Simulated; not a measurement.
Relaxation path of Cl2Cu2 (start arrangement: centred triangle, atoms in the order Cu-Cl-Cu-Cl). Level of theory: PBE0-D3(BJ)/def2-TZVP, restricted.

```xyz
4

Cu     0.0000     0.0000     0.0000
Cl     2.5368     0.0000     0.0000
Cu    -1.2684     2.1969     0.0000
Cl    -1.2684    -2.1969     0.0000
```
Charge 0, spin multiplicity 1.

Energy above the end point at the optimiser's evaluations (trial steps that it rejected included):

```
evaluation | kcal/mol
        1 | ############################## 95.55
        2 | ##################### 65.49
        3 | ############### 46.79
        4 | ########### 35.29
        5 | ######## 26.62
        6 | ###### 19.28
        7 | #### 11.43
        8 | # 3.40
        9 |  0.35
       10 |  0.05
       11 |  0.00
```

Distances along the way (Å):

```csv
evaluation,Cu1–Cu3,Cl2–Cu3,Cu3–Cl4
1,2.54,4.39,4.39
3,2.55,3.74,3.74
5,2.39,3.22,3.21
7,2.28,2.71,2.67
9,2.41,2.20,2.22
11,2.42,2.26,2.26
```

Outcome: the atoms rearrange to a network that is planar, 4 bonds (2 Cl with 2 neighbours, 2 Cu with 2 neighbours); minimum (D2h).
